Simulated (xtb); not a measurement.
Input for xtb:
```
$ xtb mol.xyz --gfn 1 --chrg -1 --uhf 1 --json

# file mol.xyz
9

C     -0.87926852    -0.76339748     0.04858548
C     -0.96202246     0.56432664    -0.25421761
N      0.31805837     1.03809943    -0.18491635
C      1.10334047    -0.01349464     0.15238088
N      0.41157672    -1.10582153     0.29859860
H     -1.66205207    -1.49245763     0.10269600
H     -1.79241603     1.19152933    -0.50441862
H      0.61008633     1.98662468    -0.35368542
H      2.16463922     0.06375122     0.27913983
```

### Question
What are the computed Mulliken charges in atom order (GFN1-xTB run with xtb)?

### Answer
C1 0.01, C2 -0.11, N3 -0.37, C4 0.07, N5 -0.52, H6 -0.08, H7 -0.07, H8 0.14, H9 -0.09

This is the radical anion of imidazole at a geometry not relaxed for the anion. Its highest occupied level lies at +1.24 eV, so the extra electron is unbound at this level and only the small basis holds it on the molecule. The charges and the energy describe this confined state, not a stable gas-phase anion.

### Question
Give the total energy at the level GFN1-xTB.

### Answer
-14.9549 Eh
